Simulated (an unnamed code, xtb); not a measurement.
Energy difference R1 + R2 → P1, each structure at its B3LYP-D3(BJ)/def2-TZVP stationary point, reached from a drawn start (curvature not checked).
R1: C2H8AlN (SMILES [CH3][Al]([CH3])[NH2]), charge 0, multiplicity 1.
P1, C2H10AlNO (SMILES N.[CH3][Al]([CH3])[OH]) (charge 0, multiplicity 1):
```xyz
15

Al     0.28920    -0.00490    -0.28635
N      0.29039    -0.01830     1.77176
H      0.84085     0.77495     2.08873
H     -0.62123     0.02116     2.21561
H      0.76673    -0.86036     2.08258
O      2.03275    -0.04595    -0.29955
H      2.57229    -0.06023    -1.08852
C     -0.58699     1.71159    -0.72012
H     -0.59486     1.89342    -1.80011
H     -1.63436     1.74021    -0.39924
H     -0.08230     2.57121    -0.26655
C     -0.66779    -1.67121    -0.74446
H     -1.71489    -1.65494    -0.42189
H     -0.68576    -1.83604    -1.82704
H     -0.20393    -2.56062    -0.30495
```
R2, H2O (SMILES O) (charge 0, multiplicity 1, Z-matrix in Å and degrees):
```
O
H 1 0.9627
H 1 0.9627 2 105.24
```

P less R. No zero-point or thermal terms. One arrangement of each flexible species, with no search for the lowest. No counterpoise correction.

Programs: the unnamed code with Gaussian orbitals; xtb for the GFN methods. Each number belongs to the level named beside it.

### Question
One of these levels gives -41.69 kcal/mol for the reaction energy. Name it.
A. GFN2-xTB
B. HF/aug-cc-pV(D+d)Z
C. r2SCAN/def2-TZVPPD

### Answer
A, GFN2-xTB. The others give -33.21 (HF/aug-cc-pV(D+d)Z), -36.13 (r2SCAN/def2-TZVPPD)
